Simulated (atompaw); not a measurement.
# Plane-wave convergence, PAW (atompaw) potential for Ge (Z = 32)

```
Element                 : Ge
Generator               : atompaw 4.2.0.5
Type                    : PAW
Functional              : LDA (PW92)
Relativity              : scalar-relativistic
Frozen core             : [Ar] 3d10
Valence charge          : 4
Reference configuration : 4s2 4p0 (charge +2)
Partial waves           : 4s (bound): rc 1.65 bohr; 4s channel at -1.65 Ry: rc 1.65 bohr; 4p (bound, empty): rc 1.45 bohr; 4p channel at -0.55 Ry: rc 1.45 bohr; 4d channel at 0.2 Ry: rc 1.65 bohr; 4d channel at 2.75 Ry: rc 1.65 bohr
Local potential         : troulliermartins scheme with l = 3 at 0.5 Ry, radius 1.35 bohr
Core correction         : smooth core density matched at 1.00 bohr
Augmentation charge     : besselshape compensation charge, radius 1.30 bohr; PAW radius 1.65 bohr; waves and projectors: custom rrkj gramschmidtortho
```

The pseudo-atom Hamiltonian at the reference potential is diagonalised in spherical Bessel functions j_l(qr) that vanish at 20 bohr, with q² up to the cutoff. All-electron valence levels (Ry): 4s -2.1779, 4p -1.4786.

Q: How do the lowest levels (Ry) of each channel move with the cutoff, and are there ghosts?

A:

```csv
cutoff (Ry),s #1,s #2,s #3,p #1,p #2,d #1,d #2,f #1,f #2,Σ f·Δε (mRy)
8,-2.1652,-0.7026,-0.3339,-1.5103,-0.5341,-0.6613,-0.3038,-0.2822,-0.1621,25.5
10,-2.1718,-0.7046,-0.3346,-1.5113,-0.5352,-0.6613,-0.3038,-0.2824,-0.1623,12.3
12,-2.1755,-0.7058,-0.3349,-1.5121,-0.5362,-0.6614,-0.3038,-0.2826,-0.1625,4.8
15,-2.1772,-0.7064,-0.3351,-1.5182,-0.5432,-0.6614,-0.3038,-0.2827,-0.1626,1.5
18,-2.1778,-0.7066,-0.3352,-1.5694,-0.8650,-0.6614,-0.3038,-0.2827,-0.1626,0.3
21,-2.1778,-0.7066,-0.3352,-2.9004,-1.4583,-0.6619,-0.3039,-0.2827,-0.1626,0.2
25,-2.1778,-0.7067,-0.6231,-5.1461,-1.4770,-0.6651,-0.3048,-0.2828,-0.1627,0.2
400,-4.2540,-2.1780,-0.7067,-7.6877,-1.4786,-2.6587,-0.6564,-0.2828,-0.1627,0.0
```

Result: ghost states, extra bound levels that the all-electron valence spectrum of the same l lacks: p at -104.6 eV, s at -57.9 eV, d at -36.2 eV (a true bound ghost makes a file unfit for plane-wave use); 10 mRy is reached at 12 Ry and 1 mRy at 18 Ry.

The cutoffs count occupied waves only; the empty 4p level needs 25 Ry at the loose tolerance.

The atompaw run behind this took 1.9 s of wall time on one thread (processor not recorded).
